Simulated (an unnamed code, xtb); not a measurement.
One start, two levels: C2H7F2Si2 (charge +1), drawn as FC(F)[C@@H]([SiH2+])[SiH3].

```xyz
13

C      0.4206     0.1879     0.3098
Si    -0.0537     1.8260    -0.4693
Si    -1.1432    -0.7079     0.8363
C      1.2634    -0.6556    -0.6526
F      0.5419    -0.9857    -1.7881
F      1.6817    -1.8168    -0.0265
H      1.0184     0.4032     1.2204
H     -0.5981     2.8661     0.4158
H     -0.6379     1.7944    -1.8181
H     -0.7874    -1.9761     1.4897
H     -1.8936     0.1308     1.7827
H     -1.9786    -0.9819    -0.3425
H      2.1661    -0.0844    -0.9577
```
Charge +1, spin multiplicity 1.

With GFN2-xTB in xtb the first stationary point (minimum) lies 13.6 kcal/mol below the start; the intended bonds are there; point group C1.

**Question.** What does B3LYP (VWN5)-D3(BJ)/def2-TZVP, restricted in the unnamed code give from the same start?

**Answer.** A different structure: the first stationary point (minimum) lies 24.6 kcal/mol below the start; it rearranges (formed Si2–Si3, Si2–H11); point group C1.
Bond lengths (Å): C1–Si2 1.874, C1–Si3 1.881, C1–C4 1.520, C1–H7 1.090, Si2–Si3 2.519, Si2–H8 1.467, Si2–H9 1.465, Si2–H11 1.677, Si3–H10 1.466, Si3–H11 1.682, Si3–H12 1.464, C4–F5 1.370, C4–F6 1.359, C4–H13 1.090; angles (°): Si2–C1–Si3 84.2, Si2–C1–C4 118.8, Si2–C1–H7 113.1, Si3–C1–C4 114.1, Si3–C1–H7 112.5, C4–C1–H7 111.5, C1–Si2–Si3 48.0, C1–Si2–H8 117.0, C1–Si2–H9 119.1, C1–Si2–H11 89.5, Si3–Si2–H8 114.6, Si3–Si2–H9 117.0, Si3–Si2–H11 41.5, H8–Si2–H9 120.3 (the first ones only). B3LYP (VWN5)-D3(BJ): Another start of this set ends 106.3 kcal/mol lower at this level (F[Si@@H]1CC[SiH2][F+]1; C1). Bonds are judged by distance (1.2 times the sum of covalent radii, 1.32 for bridging hydrogen, 1.5 where pieces are held stiffly; atoms across a flat four-ring of two O, N, S or halogen bridges, and doubly bridged s-block atoms, are not joined).
